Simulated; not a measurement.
Results of a calculation; reference values are marked as such.
All-electron atom: U XXXV in [Kr] 4d10 4f12 (the NIST ground configuration). Level of theory: scalar-relativistic Kohn-Sham, r2SCAN, spin-unpolarised, spherical densities, finite nucleus; meta-GGA in the generalised Kohn-Sham scheme; Fermi nuclear charge, rms radius 5.8571 fm (a radial shooting solver on a logarithmic mesh with Libxc functionals).

Normalised radial functions P(r) = r R(r), r in bohr:

r,3s,4s,4d
0.0006953,0.4465,0.2353,0.0000
0.001005,0.5674,0.2990,0.0001
0.00144,0.7051,0.3714,0.0002
0.002064,0.8551,0.4500,0.0004
0.002982,1.0025,0.5270,0.0011
0.004274,1.1046,0.5794,0.0028
0.006176,1.1019,0.5755,0.0073
0.008852,0.9060,0.4682,0.0184
0.01269,0.4288,0.2112,0.0452
0.01833,-0.3691,-0.2136,0.1088
0.02628,-1.2603,-0.6755,0.2406
0.03766,-1.7364,-0.8847,0.4823
0.05441,-1.0802,-0.4446,0.8429
0.07799,0.7902,0.6016,1.1497
0.1127,2.6543,1.2839,1.0037
0.1615,2.7373,0.3355,0.0393
0.2315,1.3699,-1.5445,-1.3428
0.3345,0.2949,-2.0522,-1.9273
0.4794,0.0232,-0.9904,-1.2402
0.6872,0.0004,-0.1785,-0.3594
0.9929,0.0000,-0.0083,-0.0341

3s: eigenvalue -6583.2 eV, 2 radial nodes at r = 0.0157, 0.0682 bohr, <r> = 0.147 bohr, 90 % of the charge inside 0.217 bohr. 4s: eigenvalue -2439.4 eV, 3 radial nodes at r = 0.0155, 0.0643, 0.172 bohr, <r> = 0.315 bohr, 90 % of the charge inside 0.449 bohr. 4d: eigenvalue -1751.8 eV, 1 radial node at r = 0.163 bohr, <r> = 0.345 bohr, 90 % of the charge inside 0.506 bohr.

Time and hardware: the calculation behind this took 0.1 s on one thread (processor not recorded).
